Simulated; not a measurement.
Values are calculated unless marked as measured or tabulated.
Species: Rg I. Configuration: [Hg] 5f14 6p5.5 6d10 7s1 7p0.5 (fractional occupations, a model configuration).

Code: a radial shooting solver on a logarithmic mesh with Libxc functionals. Model: scalar-relativistic Kohn-Sham, PBE, spin-unpolarised, spherical densities, finite nucleus; Fermi nuclear charge, rms radius 6.05 fm (estimated from 0.836 A^(1/3) + 0.57 fm).

Energy parts (eV):
| part | energy |
|---|---|
| total | -1245740.41 |
| kinetic | 1635506.48 |
| electron-nucleus | -3308154.07 |
| Hartree | 445158.92 |
| exchange-correlation | -18251.72 |

Orbitals (lengths in bohr, moments of r in powers of bohr):
orbital  occ.  eigenvalue (eV)      <r^2>       <r>
1s          2        -187484.1  0.0001453  0.009982
2s          2        -37990.74   0.002114   0.04190
2p          6        -28735.98   0.002181   0.04205
3s          2        -10151.41    0.01374    0.1093
3p          6        -7678.921    0.01639    0.1187
3d         10        -6146.699    0.01399    0.1095
4s          2        -2879.662    0.06143    0.2332
4p          6        -2079.344    0.07744    0.2612
4d         10        -1496.191    0.08355    0.2697
4f         14        -950.5909    0.07576    0.2564
5s          2        -736.2695     0.2380    0.4614
5p          6        -470.9513     0.3188    0.5331
5d         10        -259.8375     0.4110    0.6025
5f         14         -66.5098     0.6189    0.7288
6s          2        -129.0169      1.004    0.9495
6p        5.5         -58.9828      1.597     1.194
6d         10          -8.4833      3.808     1.801
7s          1          -9.7579      7.125     2.504
7p        0.5          -1.5045      26.62     4.712

The highest occupied level is 7p at -1.505 eV. Summed over all electrons, <r^2> = 87.25 bohr^2, which gives a Langevin (diamagnetic) susceptibility term of -69.1 x 10^-6 cm^3/mol.

Run time: the calculation behind this took 0.16 s on one thread (processor not recorded).
